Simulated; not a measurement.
Program: an electronic-structure code. Geometries: PBE0-D4/def2-TZVP. ΔE: electronic, gas phase. CCSD(T)/CBS is the MP2 limit (def2-TZVPP, def2-QZVPP) plus CCSD(T) − MP2 in def2-TZVPP, frozen cores. This one scheme is used for every species. Functionals use def2-TZVPP. One conformer a species, not always the lowest.

Consider the formal exchange of groups at a C–B bond: `C=C([BH][AlH2])OC` + `C=N` → `C=C(C=N)OC` + `[BH2][AlH2]`.

| level | ΔE (kJ/mol) |
| --- | --- |
| PBE-D4 | 39.4 |
| ωB97X-V | 25.4 |
| MP2/def2-TZVPP | 27.9 |
| CCSD/CBS(def2) | 25.7 |

(1) What does CCSD(T)/CBS give? (Estimate.)

Largest T1 diagnostic among the species: 0.013.

## Answers

(1) Computed: +29.6 kJ/mol. The listed levels differ from it by 9.8, -4.2, -1.7, -3.9 kJ/mol.

In def2-TZVPP, CCSD(T) changes the Hartree–Fock value by +17.9 kJ/mol (the triples alone add +3.9 kJ/mol) and MP2 changes it by +17.8 kJ/mol. From PBE to PBE0 (25 % exact exchange), in def2-TZVPP and without D4, ΔE moves by −6.7 kJ/mol.

CCSD(T)/CBS has its own doubt, a few kJ/mol and more with outer-core shells, so smaller differences from it don't rank the levels.

Wall times of runs on species here (5 to 14 atoms): PBE0-D4/def2-TZVPP single point (4 runs), 0.65 to 4.7 s each; CCSD(T)/def2-TZVPP single point (4 runs), 2.5 s to 21 min each. They ran on 2 to 4 threads of various Arm Neoverse and Intel Xeon processors (where recorded). Some hosts were shared, and the program was a development build.
